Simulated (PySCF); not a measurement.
Ionisation energy of Cm(80+) by level of theory

Cm(80+) [Ne] 3s2 3p4 [3p1/2^2 3p3/2^2, M_J = 2] → Cm(81+) [Ne] 3s2 3p3 [3p1/2^2 3p3/2^1, M_J = 3/2], as a difference of total energies. Calculation: PySCF 2.14, in an even-tempered Gaussian basis (17 s from 33 bohr⁻², ratio 2.4; 15 p from 43 bohr⁻², ratio 2.4; 4 d from 150 bohr⁻², ratio 2.6; 4 f from 220 bohr⁻², ratio 2.6); the two-component X2C-1e Hamiltonian. Correlated levels: 1s2 frozen; the 50 highest virtual spinors dropped. "Screened" scales the spin-orbit matrix elements by Boettger's factors to mimic the two-electron term; Breit and QED terms are absent.

| method | ionisation energy (eV) |
| --- | --- |
| GHF (spin-free) | 11428.0 |
| GMP2 (spin-free) | 11429.5 |
| GHF (screened spin-orbit) | 11110.1 |
| GMP2 (screened spin-orbit) | 11110.9 |

Breit and QED terms and the two-electron picture change are absent.

The spin-free rows relax to the high-spin LS determinant and lack the spin-orbit shift.

The labels give the starting determinants; with spin-orbit coupling the two ends relaxed to ⟨J²⟩ = 6.00, ⟨L²⟩ = 3.43, ⟨S²⟩ = 1.47 and ⟨J²⟩ = 3.75, ⟨L²⟩ = 2.72, ⟨S²⟩ = 1.52.

For comparison: 11100 ± 150 eV (theoretical estimate listed by NIST; NIST Atomic Spectra Database, ionization energies).
